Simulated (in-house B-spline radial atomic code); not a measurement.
A run on neutral iodine (an excited or competing configuration) that did not converge. Method: scalar-relativistic (X2C) B97-1, spin-polarised, spherical fractional occupations, Fermi nucleus of rms radius 4.75 fm; computed with an all-electron radial atomic-structure program (B-spline basis).

Command:
```bash
python run_scf.py task.json out
```
Settings (nuclear radius in fm, mass in u):
```
Z                53
configuration    [Ar] 3d9 4s2 4p6 4d10 4f1 5s2 5p5
hamiltonian      x2c
method           b97_1
spin_polarised   True
nucleus          fermi
rms_radius       4.75
atomic_mass      126.90447
speed_of_light   137.035999084
```

First and last ten iterations of the last attempt (damped for 15 steps, keeping 80 % of the old Fock matrix, then DIIS):
```
 iter        energy (Eh)    residual
    1       -7085.407034    4.67e-01
    2       -7085.631041    4.61e-01
    3       -7088.984180    2.80e-01
    4       -7090.656972    1.63e-01
    5       -7091.933251    8.01e-02
    6       -7092.019920    5.14e-02
    7       -7092.055712    3.31e-02
    8       -7092.070553    2.15e-02
    9       -7092.076821    1.40e-02
   10       -7092.079580    9.25e-03
  111       -7092.083082    3.81e-04
  112       -7092.083062    5.07e-04
  113       -7092.083042    6.25e-04
  114       -7092.083111    1.87e-04
  115       -7092.083113    1.69e-04
  116       -7092.083118    1.38e-04
  117       -7092.083118    1.56e-04
  118       -7092.083123    1.29e-04
  119       -7092.083132    1.14e-04
  120       -7092.083118    1.43e-04
 not converged after 120 iterations
```

The smallest residual met was 5.5e-05; the threshold is about 5e-07. No energy from this run should be used. Time taken, with all properties: 6.2 s on 1 thread of Arm Neoverse V1 (shared host).
